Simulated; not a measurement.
Reactions of CH8B2Si (`BC(B)[SiH3]`).

Gas-phase electronic energies from the program, PBE0-D4/def2-TZVP geometries. CCSD(T)/CBS adds triple-zeta CCSD(T) − MP2 to the extrapolated MP2 energy (def2 sets, frozen cores). This one scheme is used for every species. Functionals use def2-TZVPP. For Ga, Ge outer-core shells are correlated without core-valence functions, which leaves a few kJ/mol of doubt a bond. Scalar relativity is left out up to krypton. Each species was taken in one conformer, which may not be the lowest.

| reaction | CCSD(T)/CBS(def2) (kcal/mol) |
| --- | --- |
| `BC(B)[SiH3]` + `F[SiH2]N[SiH3]` → `BN([SiH3])[SiH2]F` + `BC[SiH3]` | ? |
| `BC(B)[SiH3]` → `BB[SiH2]C` | 15.8 |
| `BC(B)[SiH3]` + `OB(S)Cl` → `BSB(O)Cl` + `BC[SiH3]` | -9.6 |
| `BC(B)[SiH3]` + silanol → `BO[SiH3]` + `BC[SiH3]` | -24.7 |
| `BC(B)[SiH3]` + `F[SiH2]Cl` → `F[SiH]([SiH3])Cl` + `BCB` | 9.0 |
| `BC(B)[SiH3]` + `C[O][GaH][CH3]` → `[BH2][GaH][CH3]` + `BC([SiH3])OC` | ? |
| `BC(B)[SiH3]` + `N[SiH](F)F` → `BN[SiH](F)F` + `BC[SiH3]` | -23.4 |
| `BC(B)[SiH3]` + `O=[C](O)[GeH3]` → `BO[C](=O)[GeH3]` + `BC[SiH3]` | ? |
| `BC(B)[SiH3]` + `[SiH3]S` → `BC([SiH3])S[SiH3]` + BH₃ | 23.6 |
| `BC(B)[SiH3]` + `N[SiH2][SiH2]Cl` → `B[SiH2]N` + `BC([SiH3])[SiH2]Cl` | 8.2 |

Problem. Fill in the missing values. (Best estimate.)

Solution. The program gave: `BC(B)[SiH3]` + `F[SiH2]N[SiH3]` → `BN([SiH3])[SiH2]F` + `BC[SiH3]`: -20.0 kcal/mol; `BC(B)[SiH3]` + `C[O][GaH][CH3]` → `[BH2][GaH][CH3]` + `BC([SiH3])OC`: +53.9 kcal/mol; `BC(B)[SiH3]` + `O=[C](O)[GeH3]` → `BO[C](=O)[GeH3]` + `BC[SiH3]`: -17.4 kcal/mol.

Largest T1 diagnostic: 0.015, for `BO[C](=O)[GeH3]`.

Wall times of runs on species here (4 to 14 atoms): PBE0-D4/def2-TZVPP single point (25 runs), 0.45 to 6.5 s each on 2 to 4 threads; PBE0-D4/def2-TZVP vibrational analysis (21 runs), 3.5 s to 3.5 min each on 2 to 4 threads, plus one NVIDIA H100 GPU for one of the runs. They ran on various AMD EPYC, Arm Neoverse and Intel Xeon processors (where recorded). Some hosts and some GPUs were shared, and the program was a development build.
